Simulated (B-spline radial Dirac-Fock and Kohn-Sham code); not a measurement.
# Photoemission from Md²⁺ at 4000 eV, detector at θ = 30°, φ = 0°

System: Md²⁺, [Rn] 5f13. Calculated with an atomic code on a B-spline grid, using Dirac-Hartree-Slater photoionisation with a Latter tail; cross sections with all multipoles, angular parameters from the dipole term and its interference with E2. Thresholds are orbital energies of the model. For linearly polarised light dσ/dΩ = σ/(4π) [1 + β P₂(cos θ) + (δ + γ cos²θ) sin θ cos φ], with θ from the polarisation vector and φ the angle between the beam and the projection of the electron momentum on the plane normal to the polarisation. The dipole factor is 1 + βP₂ and the non-dipole term is the rest of the bracket. Open shells are filled statistically over j.

| subshell | threshold (eV) | σ (kb) | β | γ | δ | dipole factor | non-dipole term | dσ/dΩ (kb/sr) |
| --- | --- | --- | --- | --- | --- | --- | --- | --- |
| 4s | 2013.1 | 7.80 | 1.48 | 1.01 | 0.000 | 1.928 | +0.377 | 1.43 |
| 4p1/2 | 1822.6 | 9.13 | 1.46 | 0.67 | -0.008 | 1.916 | +0.247 | 1.57 |
| 4p3/2 | 1419.3 | 29.2 | 1.42 | 0.17 | -0.003 | 1.885 | +0.063 | 4.52 |
| 4d3/2 | 1115.7 | 36.2 | 1.23 | -0.07 | 0.026 | 1.768 | -0.012 | 5.06 |
| 4d5/2 | 1044.0 | 49.9 | 1.35 | -0.02 | 0.023 | 1.845 | +0.002 | 7.33 |
| 4f5/2 | 642.5 | 26.2 | 1.08 | 0.51 | 0.140 | 1.678 | +0.263 | 4.05 |
| 4f7/2 | 622.2 | 32.2 | 1.06 | 0.55 | 0.141 | 1.664 | +0.277 | 4.98 |
| 5s | 479.7 | 2.58 | 1.57 | 0.68 | -0.004 | 1.978 | +0.253 | 0.458 |
| 5p1/2 | 399.5 | 2.89 | 1.65 | 0.32 | -0.022 | 2.031 | +0.110 | 0.493 |
| 5p3/2 | 293.5 | 7.90 | 1.55 | 0.05 | -0.006 | 1.971 | +0.015 | 1.25 |
| 5d3/2 | 175.1 | 7.71 | 1.36 | 0.00 | 0.031 | 1.853 | +0.015 | 1.15 |
| 5d5/2 | 159.3 | 10.4 | 1.43 | 0.06 | 0.025 | 1.893 | +0.037 | 1.60 |
| 5f5/2 | 28.28 | 2.84 | 1.12 | 0.58 | 0.132 | 1.698 | +0.282 | 0.447 |
| 5f7/2 | 25.92 | 3.38 | 1.09 | 0.61 | 0.132 | 1.679 | +0.296 | 0.532 |
| 6s | 82.40 | 0.544 | 1.58 | 0.61 | -0.005 | 1.990 | +0.227 | 0.0960 |
| 6p1/2 | 58.02 | 0.510 | 1.68 | 0.26 | -0.021 | 2.049 | +0.088 | 0.0868 |
| 6p3/2 | 41.39 | 1.15 | 1.58 | 0.03 | -0.005 | 1.986 | +0.008 | 0.182 |
